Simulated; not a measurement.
All-electron atom: neutral flerovium in [Rn] 5f14 6d10 7s2 7p2 (a chosen configuration; the ground configuration is not known).

Calculated with a radial shooting solver on a logarithmic mesh with Libxc functionals: scalar-relativistic Kohn-Sham, MS2 meta-GGA, spin-polarised, spherical densities, finite nucleus; open shells are filled with parallel spins first (spin-orbit coupling, left out, can overturn this in heavy ions); meta-GGA in the generalised Kohn-Sham scheme; Fermi nuclear charge, rms radius 6.1 fm (estimated from 0.836 A^(1/3) + 0.57 fm).

Energy parts (eV):
total: -1339631.40
kinetic: 1802384.84
electron-nucleus: -3596462.78
Hartree: 473577.18
exchange-correlation: -19130.65

Orbitals (lengths in bohr, moments of r in powers of bohr; r(max) is where P^2 peaks; r(90%) holds 90 % of the orbital's charge):
orbital	occ.	eigenvalue (eV)	<r>	r(max)	r(90%)	<1/r>
1s up	1	-201927.6	0.009466	0.005002	0.0181	196.4
1s down	1	-201927.6	0.009466	0.005002	0.0181	196.4
2s up	1	-41502.08	0.03977	0.03305	0.0631	46.35
2s down	1	-41502.08	0.03977	0.03305	0.0631	46.35
2p up	3	-30748.40	0.04059	0.03107	0.0669	32.17
2p down	3	-30748.39	0.04059	0.03107	0.0669	32.17
3s up	1	-11178.79	0.1041	0.09610	0.154	16.41
3s down	1	-11178.78	0.1041	0.09610	0.154	16.41
3p up	3	-8316.288	0.1145	0.1054	0.172	12.60
3p down	3	-8316.278	0.1145	0.1054	0.172	12.60
3d up	5	-6643.512	0.1060	0.08760	0.164	11.29
3d down	5	-6643.505	0.1060	0.08760	0.164	11.29
4s up	1	-3227.193	0.2221	0.2134	0.317	7.149
4s down	1	-3227.184	0.2221	0.2134	0.317	7.149
4p up	3	-2301.855	0.2509	0.2404	0.361	5.744
4p down	3	-2301.847	0.2509	0.2404	0.361	5.744
4d up	5	-1664.691	0.2594	0.2434	0.381	5.124
4d down	5	-1664.684	0.2594	0.2434	0.381	5.124
4f up	7	-1083.246	0.2458	0.2050	0.373	4.754
4f down	7	-1083.238	0.2458	0.2050	0.373	4.754
5s up	1	-852.2009	0.4375	0.4244	0.614	3.385
5s down	1	-852.2009	0.4375	0.4244	0.614	3.385
5p down	3	-544.3619	0.5082	0.4888	0.718	2.747
5p up	3	-544.3526	0.5082	0.4888	0.718	2.747
5d up	5	-310.8137	0.5716	0.5367	0.822	2.351
5d down	5	-310.8135	0.5716	0.5367	0.821	2.351
6s up	1	-161.8614	0.8841	0.8356	1.24	1.557
6s down	1	-161.8393	0.8843	0.8356	1.24	1.557
5f up	7	-98.3930	0.6725	0.5880	1.01	1.925
5f down	7	-98.3724	0.6725	0.5880	1.01	1.925
6p down	3	-77.4623	1.106	1.016	1.57	1.192
6p up	3	-77.4480	1.106	1.016	1.57	1.192
6d up	5	-17.1921	1.552	1.295	2.32	0.8345
6d down	5	-16.9959	1.536	1.292	2.28	0.8417
7s up	1	-15.6534	2.186	1.896	3.18	0.5854
7s down	1	-14.9188	2.153	1.880	3.12	0.5959
7p up	2	-3.6483	3.542	2.851	5.36	0.3530
7p down	0	-2.3364	3.522	2.793	5.36	0.3578

The highest occupied level is 7p up at -3.648 eV. Summed over all electrons, <r^2> = 92.73 bohr^2, which gives a Langevin (diamagnetic) susceptibility term of -73.4 x 10^-6 cm^3/mol. The density falls to 0.001 e/bohr^3 at r = 4.83 bohr. Spin moment in Bohr magnetons: 2. The spin density at the nucleus is -118.0 e/bohr^3 (1s -1.4, 2s 1.9, 3s 1.6, 4s 0.8, 5s 3.8, 6s 6.3, 7s -131.1). The electron density at the nucleus is 4.884e+07 e/bohr^3 (large components only).

The run behind this took 0.41 s of wall time on one thread (processor not recorded).
